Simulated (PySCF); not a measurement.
Isomers of C6H8O2. Method: TDDFT CAM-B3LYP/def2-SVPD, vertical, gas phase, core orbitals frozen in the response in PySCF 2.14.0, density-fitted response routines. Geometries: GFN2-xTB; one conformer of each isolated species. Triplets are in the Tamm–Dancoff approximation.

Question: Rank by computed HOMO energy, lowest first.
A. `C=C/C=C/OC(C)=O`
B. `COCC1=COC=C1`
C. `COC(=O)[C@@H]1C=CC1`
D. `O=C(O)CCC1C=C1`
E. `C=CC[C@@H]1COC1=O`
F. `C(C=C)[C@@H]1CC(O1)=O`
G. `COC1=CC(=O)CC1`

Answer: F (-9.40 eV), E (-9.26 eV), C (-8.69 eV), D (-8.56 eV), G (-8.42 eV), B (-8.07 eV), A (-7.83 eV).

```json
{"SMILES": "C=CC[C@@H]1CC(=O)O1", "HOMO (eV)": "-9.40", "α (au)": "74.8", "T1 (eV)": "4.49", "gap (eV)": "10.25", "S1 (eV)": "5.98", "S1 mainly": "H-1→L+2 (60%)"}
{"SMILES": "C=CC[C@@H]1COC1=O", "HOMO (eV)": "-9.26", "α (au)": "74.7", "T1 (eV)": "4.51", "gap (eV)": "10.13", "S1 (eV)": "5.92", "S1 mainly": "H-1→L (20%)"}
{"SMILES": "COC(=O)[C@@H]1C=CC1", "HOMO (eV)": "-8.69", "α (au)": "73.8", "T1 (eV)": "4.29", "gap (eV)": "9.68", "S1 (eV)": "5.80", "S1 mainly": "H→L (35%)"}
{"SMILES": "O=C(O)CCC1C=C1", "HOMO (eV)": "-8.56", "α (au)": "73.0", "T1 (eV)": "4.10", "gap (eV)": "9.61", "S1 (eV)": "5.91", "S1 mainly": "H-2→L+2 (37%)"}
{"SMILES": "COC1=CC(=O)CC1", "HOMO (eV)": "-8.42", "α (au)": "77.6", "T1 (eV)": "3.91", "gap (eV)": "8.74", "S1 (eV)": "4.36", "S1 mainly": "H→L (92%)"}
{"SMILES": "COCc1ccoc1", "HOMO (eV)": "-8.07", "α (au)": "74.8", "T1 (eV)": "4.08", "gap (eV)": "9.24", "S1 (eV)": "6.27", "S1 mainly": "H→L (97%)"}
{"SMILES": "C=C/C=C/OC(C)=O", "HOMO (eV)": "-7.83", "α (au)": "90.1", "T1 (eV)": "3.13", "gap (eV)": "7.85", "S1 (eV)": "5.50", "S1 mainly": "H→L (97%)"}
```

H and L stand for HOMO and LUMO.

- `C=CC[C@@H]1CC(=O)O1`: Löwdin shares by element: HOMO carbon 74% or more, oxygen 4% or more (atoms not listed hold the other 22%); LUMO carbon 63% or more, hydrogen 13% or more (atoms not listed hold the other 24%).
- `C=CC[C@@H]1COC1=O`: Löwdin shares by element: HOMO carbon 62% or more, oxygen 14% or more (atoms not listed hold the other 24%); LUMO carbon 59% or more, oxygen 8% or more (atoms not listed hold the other 33%).
- `COC(=O)[C@@H]1C=CC1`: Löwdin shares by element: HOMO carbon 63% or more, oxygen 13% or more (atoms not listed hold the other 24%); LUMO carbon 55% or more, oxygen 12% or more (atoms not listed hold the other 32%).
- `O=C(O)CCC1C=C1`: Löwdin shares by element: HOMO carbon 82% or more (atoms not listed hold the other 18%); LUMO oxygen 42%, carbon 17% or more, hydrogen 13% or more (atoms not listed hold the other 28%).
- `COC1=CC(=O)CC1`: Löwdin shares by element: HOMO oxygen 62% or more, carbon 32% or more; LUMO carbon 58% or more, oxygen 20% or more (atoms not listed hold the other 22%).
- `COCc1ccoc1`: Löwdin shares by element: HOMO carbon 83% or more (atoms not listed hold the other 17%); LUMO carbon 49% or more, oxygen 20% or more (atoms not listed hold the other 32%).
- `C=C/C=C/OC(C)=O`: Löwdin shares by element: HOMO carbon 77% or more (atoms not listed hold the other 23%); LUMO carbon 62% or more (atoms not listed hold the other 38%).

Time and hardware: 7 timed runs behind this (TDDFT CAM-B3LYP/def2-SVPD; inputs of 16 atoms) took 42 to 96 s of wall time each (median 63 s), on one thread (processor not recorded).
